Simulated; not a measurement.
# Abstraction of Cl: GeH2Cl2 + SiH2(CH3)(SiH2) → GeH2Cl + CH7ClSi2

Species: GeH2Cl2 (dichlorogermane) `[Cl][GeH2][Cl]`, singlet; SiH2(CH3)(SiH2), doublet; GeH2Cl `[Cl][GeH2]`, doublet; CH7ClSi2 `C[SiH2][SiH2]Cl`, singlet. A radical takes Cl: the energy is the difference in strength between the Ge–Cl bond broken and the Si–Cl bond made.

Shapes, held fixed at every level: PBE0-D4/def2-TZVP. Flexible molecules stand in one conformer, not always the lowest. Programs: an electronic-structure code. Electronic energies: no zero-point or thermal term.

```
              level                    kind  ΔE (kJ/mol)  less CCSD(T)/def2-TZVPP core time (sum over the molecules)
     MP2/def2-TZVPP     perturbation theory        -29.2                     -1.4                                  –
  PBE-D4/def2-TZVPP                     GGA        -33.6                     -5.8                               27 s
B3LYP-D4/def2-TZVPP           global hybrid        -38.3                    -10.5                               43 s
 PBE0-D4/def2-TZVPP           global hybrid        -31.9                     -4.1                               34 s
 wB97M-V/def2-TZVPP  range-separated hybrid        -43.2                    -15.4                            2.1 min
 wB97X-V/def2-TZVPP  range-separated hybrid        -35.6                     -7.8                               89 s
  B2PLYP/def2-TZVPP           double hybrid        -35.4                     -7.6                               50 s
 CCSD(T)/def2-TZVPP   coupled cluster or CI        -27.8                      0.0                             12 min
```

The highest level, CCSD(T)/def2-TZVPP, gives ΔE = -27.8 kJ/mol; the levels span -43.2 to -27.8. The column of differences is taken from that level and isn't an error. No measured value is set beside it here. Open shells run unrestricted. Relativity is left out for Ge. Outer-core shells of Ge are correlated in most correlated rows, in sets that cover them unevenly. Core time is wall time times threads, on shared x86 and Arm servers, and rough.

Timing: 31 timed runs behind this (inputs of 4 to 11 atoms) needed 1.9 s to 1.7 min of wall time each (median 6 s), on 2 to 4 threads of AMD EPYC 7R13 or Arm Neoverse V1 (where recorded). Of these: PBE-D4/def2-TZVPP single point (4 runs), 1.9 to 3.1 s each; B3LYP-D4/def2-TZVPP single point (4 runs), 2.9 to 6 s each; wB97M-V/def2-TZVPP single point (4 runs), 8.5 to 15 s each; CCSD(T)/def2-TZVPP single point (4 runs), 11 s to 1.7 min each. Each time covers all that its run computed. Some hosts were shared, and the program was a development build.
